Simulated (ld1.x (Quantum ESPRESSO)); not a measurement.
**Pseudopotential generation for Ru (Z = 44): RRKJ, PBE, fully relativistic.**

The input file (ld1.x (Quantum ESPRESSO) 7.5):

```
&input
   title='Ru', zed=44., rel=2, dft='PBE', iswitch=3,
   config='[Kr] 4d7 5s0.5 5p0', rel_dist='average',
   nld=5, rlderiv=2.65, eminld=-3.0, emaxld=5.0, deld=0.02
 /
 &inputp
   pseudotype=2, tm=.false., lloc=-2, rcloc=1.90,
   nlcc=.true., new_core_ps=.true., rcore=1.00,
   file_pseudopw='Ru.UPF', file_wfcaegen='ae.wfc', file_wfcncgen='nc.wfc', file_beta='beta', file_chi='chi'
 /
3
5S  1  0   0.50   0.00  2.20  2.20  0.0
5P  2  1   0.00   0.00  2.45  2.45  0.0
4D  3  2   7.00   0.00  1.75  1.75  0.0
 &test
   configts(1)='4d7 5s0.5 5p0'
 /
```

Command:

```bash
ld1.x < Ru.in > Ru.out
```

Output (shortened: banner, matrices, multipoles, cross overlaps and the repeated all-electron block are left out):

```
[... start of the log left out ...]

      Generating local potential from pseudized AE potential:
      Matching radius rcloc =   1.9000
      Enforcing V''(0)=0 (lloc=-2)

      Local pseudo, rcloc= 1.898 Estimated cut-off energy=     9.02 Ry

      Computing core charge for nlcc:

       r > 1.00 : true rho core
      Core charge pseudized with two Bessel functions
      Integrated core pseudo-charge :  11.17

     Fully relativistic calculation: |psi|^2

     Wfc 5S LC norm =  0.99996326 SC norm =  0.00003419 missing  0.00000255

     Wfc 5P LC norm =  0.99998097 SC norm =  0.00001862 missing  0.00000042

     Wfc 5P LC norm =  0.99998212 SC norm =  0.00001428 missing  0.00000359

     Wfc 4D LC norm =  0.99985307 SC norm =  0.00014690 missing  0.00000003

     Wfc 4D LC norm =  0.99985670 SC norm =  0.00014127 missing  0.00000203
     Message from routine compute phi:
     negative determinant

      ld=   0.383735 f2ae -0.627175 faenor  0.185115
           0        1234        1233   101.06969881136041

 %%%%%%%%%%%%%%%%%%%%%%%%%%%%%%%%%%%%%%%%%%%%%%%%%%%%%%%%%%%%%%%%%%%%%%%%%%%%%%
     Error in routine compute_chi (1):
     n is too large
 %%%%%%%%%%%%%%%%%%%%%%%%%%%%%%%%%%%%%%%%%%%%%%%%%%%%%%%%%%%%%%%%%%%%%%%%%%%%%%

     stopping ...
```

The run stopped because the Bessel-function wave could not be built (negative determinant in compute_phi), and the routine for χ then failed on it.

The run took about 0.11 s on one core of a shared server CPU.
